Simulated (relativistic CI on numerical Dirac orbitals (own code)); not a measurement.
What each ingredient does to the levels of Am91+

Base calculation: Dirac-Coulomb-Breit CI, separate exchange-only KLI orbitals for each configuration, a model potential for QED, unscaled Slater integrals.

CI space (outside the closed core 1s2): 2s², 2s2p, 2p², 2p3s, 2p3p, 2s3s, 2s3p, 2s3d, 2s4s, 2s4p, 2s4d, 2s4f, 2s5s, 2s5p, 3s², 2s5d, 2s5f, 2s5g, 3s3p, 3p². Levels of other configurations are missing.

The lowest level and the first level of each name with at least 55 % of one term (blank where a level has no safe partner in the second run):

| Level | Base (eV) | Shift (eV) |
| --- | --- | --- |
| 2s² ¹S0 | 0.0 | 0.0 |
| 2s2p ³P°0 | 277.4 | -45.4 |
| 2s2p ³P°1 | 318.3 | -31.8 |
| 2p² ³P0 | 757.1 | -94.7 |
| 2s2p ³P°2 | 5112.3 | +20.0 |
| 2s2p ¹P°1 | 5241.1 | +11.3 |
| 2p² ³P1 | 5525.7 | -34.8 |
| 2p² ¹D2 | 5541.2 | -16.4 |
| 2p² ³P2 | 10385.9 | +26.5 |
| 2p² ¹S0 | 10482.6 | +5.2 |
| 2s3s ³S1 | 20137.6 | +36.8 |
| 2s3s ¹S0 | 20192.8 | +32.3 |
| 2s3p ³P°1 | 20258.4 | +26.3 |
| 2s3p ³P°0 | 20261.8 | +19.5 |

At this charge energies of transitions that change n are usually good to better than 1 %, and those within a shell (Δn = 0) to a few per cent.

**Question.** One thing was changed in a second run, which moved the levels as shown. Which?
A. QED terms removed
B. P86 correlation estimate
C. Breit term removed
D. configuration mixing switched off

**Answer.** C. Breit term removed. The Breit term mainly narrows fine-structure intervals, so removing it widens them.

LS names give the leading component of a level, which can be under half, so a name can repeat, a term be missing and a line seem to break the LS rules.

Cost: of two timed runs behind this, the shorter needed 0.26 s of wall time and the longer 1.1 s, on one thread (processor not recorded).
